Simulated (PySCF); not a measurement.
In(H)2(Me)(NH3) (CH8InN), SMILES N.[InH2][CH3] (of its parts, which are bonded in the computed structure), neutral, multiplicity 1.

Geometry: PBE0-D3(BJ)/def2-SVP. The structure was generated by enumeration; whether it is a known compound was not checked. The def2 effective core potentials stand for the cores of In; spin–orbit coupling is left out.

These are PBE/def2-TZVP run with PySCF values and carry that method's errors.

The molecule is in vacuum.

Task: Estimate the frontier levels, gap, dipole moment and polarisability. (Estimate from the structure and the level; the computed values follow.)

Result: 
| Item | Result |
|---|---|
| highest occupied level | -5.66 eV |
| lowest empty level | -1.15 eV |
| orbital gap | 4.51 eV |
| dipole moment | 4.61 D |
| quadrupole, principal values (traceless, Buckingham form, about the centre of nuclear charge) | -8.25, -7.33, 15.58 D·Å |
| mean static polarisability | 67.6 bohr³ (10.02 Å³) |
| polarisability, principal values | 62.7, 64.2, 75.8 bohr³ |
